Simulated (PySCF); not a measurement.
# Relativistic effects on the NMR shieldings of SMILES CC#[N]->[Ru]12345([Cl])([Cl])<-[cH]6[cH]->1[cH]->2[cH]->3[cH]->4[cH]->56, C8H9Cl2NRu

Bonds: Ru1-C2, Ru1-C3, Ru1-C4, Ru1-C5, Ru1-C6, Ru1-C7, Ru1-Cl14, Ru1-Cl15, Ru1-N16, C2-C3, C2-C7, C3-C4, C4-C5, C5-C6, C6-C7, N16-C17, C17-C18. C2 carries H8; C3 carries H9; C4 carries H10; C5 carries H11; C6 carries H12; C7 carries H13; C18 carries H19, H20, H21.

Level of theory for the GIAO shieldings: PBE/pcSseg-1 (x2c-TZVPall-2c with s functions decontracted on Ru), isolated molecule, Gaussian nuclear model, structure from GFN2-xTB (PySCF 2.14 with density-fitted X2C routines). The geometry comes from tight binding, so the shape of the complex may be an artefact.

Equivalent atoms are averaged.

Isotropic shieldings, scalar-relativistic X2C:
| atoms | σ (ppm) |
| --- | --- |
| Ru1 | -1942 |
| N16 | 16.1 |
| C2/C3/C4/C5/C6/C7 | 82.5 |
| C17 | 60.2 |
| C18 | 178.8 |
| H8/H9/H10/H11/H12/H13 | 26.26 |
| H19/H20/H21 | 29.31 |

**Question.** Give the shieldings of the two-component calculation and the changes.

**Answer.** 
```csv
atoms,place against the nearest atom past Zn,spin change,"σ, full (ppm)"
Ru1,itself,+573,-1369
N16,bonded,+22.3,38.3
C2/C3/C4/C5/C6/C7,bonded,+0.9,83.4
C17,2 bonds away,+1.7,61.9
C18,3 bonds away,+0.6,179.4
H8/H9/H10/H11/H12/H13,2 bonds away,-0.21,26.04
H19/H20/H21,4 bonds away,-0.09,29.22
```

Spin change: spin–orbit X2C less spin-free X2C; at a heavy nucleus it also holds the spin-dependent field terms, which shield all compounds of the element alike (a few ppm at F already). Among H and C the largest spin change is at C17 (2 bonds away): shielded by 1.7 ppm, so its chemical shift falls against a spin-free estimate.

**Question.** How much does spin–orbit coupling lower the total energy, and what happens to the HOMO–LUMO gap?

**Answer.** With screened-nuclear spin–orbit coupling the energy falls by 9.8 eV, nearly all of it in the cores of the heavy atoms; the gap goes from 2.23 to 2.21 eV.

Of two timed runs behind this (inputs of 21 atoms), the shorter needed 5.5 min of wall time and the longer 13 min, on one thread of AMD EPYC. The hosts were shared with other jobs, which can slow a run.
